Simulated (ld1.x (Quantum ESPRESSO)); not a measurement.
# V: ultrasoft pseudisation with PBE, scalar-relativistic reference atom.

Input for ld1.x (Quantum ESPRESSO) 7.5:

```
&input
   title='V', zed=23., rel=1, dft='PBE', iswitch=3,
   config='[Ar] 3d3 4s1.75 4p0.25',
   nld=3, rlderiv=2.70, eminld=-5.0, emaxld=5.0, deld=0.02
 /
 &inputp
   pseudotype=3, tm=.true., lloc=-2, rcloc=1.95,
   nlcc=.true., new_core_ps=.true.,
   which_augfun='PSQ', rmatch_augfun_nc=.true.,
   file_pseudopw='V.UPF', file_wfcaegen='ae.wfc', file_wfcncgen='nc.wfc', file_beta='beta', file_chi='chi', file_wfcusgen='us.wfc'
 /
6
4S  1  0   1.75   0.00  1.80  2.50  0.0
4S  1  0   0.00   1.65  1.80  2.50  0.0
3P  2  1   6.00   0.00  1.60  1.70  0.0
4P  3  1   0.25   0.00  1.60  1.70  0.0
3D  3  2   3.00   0.00  1.95  2.40  0.0
3D  3  2   0.00  -0.05  1.95  2.40  0.0
 &test
   configts(1)='3p6 3d3 4s1.75 4p0.25'
 /
```

Command:

```bash
ld1.x < V.in > V.out
```

Resulting log (shortened: banner, matrices, multipoles, cross overlaps and the repeated all-electron block are left out):

```
Program LD1 v.7.5
     --------------------------- All-electron run ----------------------------

     V
     scalar relativistic calculation

     atomic number is 23.00
     dft =PBE   lsd =0 sic =0 latt =0  beta=0.20 tr2=1.0E-14
     Exchange-correlation= PBE
                           (   1   4   3   4   0   0   0)
     mesh =1181 r(mesh) = 100.93793 a.u. xmin = -7.00 dx = 0.01250
     1 Ry =  13.60569312 eV, c = 137.03599908

     n l     nl                  e(Ry)          e(Ha)          e(eV)
     1 0     1S 1( 2.00)      -394.3239      -197.1619     -5365.0498
     2 0     2S 1( 2.00)       -44.3196       -22.1598      -602.9988
     2 1     2P 1( 6.00)       -37.0079       -18.5039      -503.5181
     3 0     3S 1( 2.00)        -5.1896        -2.5948       -70.6080
     3 1     3P 1( 6.00)        -3.2644        -1.6322       -44.4145
     3 2     3D 1( 3.00)        -0.4054        -0.2027        -5.5163
     4 0     4S 1( 1.75)        -0.3621        -0.1811        -4.9273
     4 1     4P 1( 0.25)        -0.1195        -0.0597        -1.6253

     final scf error:  3.2E-15 reached in  29 iterations

     Etot =   -1897.952568 Ry,    -948.976284 Ha,  -25822.960201 eV

     Ekin =    1915.537197 Ry,     957.768599 Ha,   26062.211271 eV
     Encl =   -4516.737371 Ry,   -2258.368686 Ha,  -61453.342589 eV
     Eh   =     793.448718 Ry,     396.724359 Ha,   10795.419765 eV
     Exc  =     -90.201112 Ry,     -45.100556 Ha,   -1227.248649 eV

     normalization and overlap integrals

     s(1S/1S) =  1.000000  <r> =   0.0664  <r2> =    0.0059  r(max) =   0.0435
     s(2S/2S) =  1.000000  <r> =   0.3082  <r2> =    0.1123  r(max) =   0.2565
     s(2P/2P) =  1.000000  <r> =   0.2741  <r2> =    0.0926  r(max) =   0.2074
     s(3S/3S) =  1.000000  <r> =   0.9485  <r2> =    1.0381  r(max) =   0.8204
     s(3P/3P) =  1.000000  <r> =   1.0165  <r2> =    1.2185  r(max) =   0.8411
     s(3D/3D) =  1.000000  <r> =   1.4406  <r2> =    2.8118  r(max) =   0.8954
     s(4S/4S) =  1.000000  <r> =   3.3299  <r2> =   12.8251  r(max) =   2.7580
     s(4P/4P) =  1.000000  <r> =   4.6824  <r2> =   26.0493  r(max) =   3.6310

     ------------------------ End of All-electron run ------------------------

     --------------------- Generating US pseudopotential ---------------------

      Generating local potential from pseudized AE potential:
      Matching radius rcloc =   1.9500
      Enforcing V''(0)=0 (lloc=-2)

      Local pseudo, rcloc= 1.944 Estimated cut-off energy=     8.48 Ry

      Computing core charge for nlcc:

       r > 0.50 : true rho core
      Core charge pseudized with two Bessel functions
      Integrated core pseudo-charge :   7.77
      Wfc-us  4S rcutus= 2.496  Estimated cut-off energy=     6.90 Ry
      Wfc-us  4S rcutus= 2.496  Estimated cut-off energy=    10.65 Ry
      Wfc-us  3P rcutus= 1.715  Estimated cut-off energy=    28.75 Ry
      Wfc-us  4P rcutus= 1.715  Estimated cut-off energy=    54.03 Ry
      Wfc-us  3D rcutus= 2.374  Estimated cut-off energy=    20.78 Ry
      Wfc-us  3D rcutus= 2.374  Estimated cut-off energy=    30.44 Ry

     Q pseudized with Bessel functions
     Expected ecutrho=     129.1162 due to l1=  1   l2=  2

     ------------------- End of pseudopotential generation -------------------

     Computing logarithmic derivative in   2.70682
     Computing logarithmic derivative in   2.70682
     Computing the partial wave expansion
     R is outside the sphere for l=    0 j= 0.00
     R is outside the sphere for l=    0 j= 0.00
     R is outside the sphere for l=    1 j= 0.00
     R is outside the sphere for l=    1 j= 0.00
     R is outside the sphere for l=    2 j= 0.00
     R is outside the sphere for l=    2 j= 0.00

     ---------------------- Testing the pseudopotential ----------------------

     V
     scalar relativistic calculation

     atomic number is 23.00   valence charge is 11.00
     dft =PBE   lsd =0 sic =0 latt =0  beta=0.20 tr2=1.0E-14
     mesh =1181 r(mesh) = 100.93793 xmin = -7.00 dx = 0.01250

     n l     nl             e AE (Ry)        e PS (Ry)    De AE-PS (Ry)
     2 1     3P   1( 6.00)       -3.26441       -3.26440       -0.00000
     3 2     3D   1( 3.00)       -0.40544       -0.40544       -0.00000
     1 0     4S   1( 1.75)       -0.36215       -0.36215        0.00000
     3 1     4P   1( 0.25)       -0.11946       -0.11946       -0.00000

     eps = 1.8E-16  iter =  4

     Etot =   -1897.952568 Ry,    -948.976284 Ha,  -25822.960201 eV
     Etotps =  -123.263638 Ry,     -61.631819 Ha,   -1677.087231 eV

     Ekin =      23.491980 Ry,      11.745990 Ha,     319.624677 eV
     Encl =    -172.020836 Ry,     -86.010418 Ha,   -2340.462701 eV
     Ehrt =      79.160942 Ry,      39.580471 Ha,    1077.039488 eV
     Ecxc =     -41.831844 Ry,     -20.915922 Ha,    -569.151232 eV
     (Ecc =     -25.181898 Ry,     -12.590949 Ha,    -342.617174 eV)
     Epseu=     -12.063881 Ry,      -6.031941 Ha,    -164.137464 eV

     ---------------------- End of pseudopotential test ----------------------
```

Generation and configuration tests took about 1.1 s on one core of a shared server CPU.
